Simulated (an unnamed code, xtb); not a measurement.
PBE against PBE0 for Cl4HSi2 (SMILES Cl[SiH][Si](Cl)(Cl)Cl), multiplicity 2. Each level is taken at its own relaxed geometries (xtb for GFN2-xTB; the unnamed code for the rest; where no basis is named, def2-TZVP; DFT functionals carry a dispersion term only where D3 is named).

The structure compared is the lowest at PBE0 among those that both levels reach and that pass the checks made (modes over 15 cm⁻¹, clear bonding, no singlet with degenerate open orbitals and, where defined, T1 under 0.022 for singlets or 0.03 for open shells and <S²> within 0.1 of the pure value). Its geometry at PBE:

```xyz
7

Cl     2.2109    -1.4086    -1.0543
Si     1.2868     0.3890    -0.6160
Si    -0.8990     0.0291     0.1541
Cl    -1.0093    -1.1619     1.8324
Cl    -2.0300    -0.8398    -1.3260
Cl    -1.6805     1.8820     0.6069
H      2.1210     1.1101     0.4026
```
Charge 0, spin multiplicity 2.

```json
[
 {"quantity": "mean Cl–Si bond (Å)", "GFN2-xTB": "2.031", "PBE": "2.061", "PBE0": "[?]"},
 {"quantity": "mean Si–H bond (Å)", "GFN2-xTB": "1.466", "PBE": "1.501", "PBE0": "[?]"},
 {"quantity": "mean Si–Si bond (Å)", "GFN2-xTB": "2.299", "PBE": "2.345", "PBE0": "[?]"},
 {"quantity": "highest mode (cm⁻¹)", "GFN2-xTB": "2205", "PBE": "2122", "PBE0": "[?]"},
 {"quantity": "harmonic zero-point energy (kcal/mol)", "GFN2-xTB": "8.97", "PBE": "9.59", "PBE0": "[?]"}
]
```

**Question.** Estimate the withheld PBE0 values from the levels shown.

**Answer.** 
- mean Cl–Si bond (Å), PBE0: 2.043
- mean Si–H bond (Å), PBE0: 1.489
- mean Si–Si bond (Å), PBE0: 2.332
- highest mode (cm⁻¹), PBE0: 2204
- harmonic zero-point energy (kcal/mol), PBE0: 10.01

PBE − PBE0: mean Cl–Si bond (Å) +0.018; mean Si–H bond (Å) +0.013; mean Si–Si bond (Å) +0.014; highest mode (cm⁻¹) -81; harmonic zero-point energy (kcal/mol) -0.42.

The ab initio and DFT runs are unrestricted. Only some starts were tried; other isomers or loose complexes may lie lower. Modes are matched by rank, not by symmetry. 

PBE0 is itself an approximate functional, so these are differences between two approximations. Differences are taken before rounding.
Like structures have the same bonds, angles within 12° and torsions within 30°; open shells and d-metal species must also agree within 0.045 Å and 12 % in the top mode, and such a diatomic may not be both longer by over 0.015 Å and stiffer by over 3 % at one level, to screen out the grossest mismatches of electronic state.
GFN2-xTB: This xTB method has no spin polarisation; the multiplicity only sets the occupations.
Bonds are judged by distance (1.2 times the sum of covalent radii, 1.32 for bridging hydrogen, 1.5 where pieces are held stiffly; atoms across a flat four-ring of two O, N, S or halogen bridges, and doubly bridged s-block atoms, are not joined).
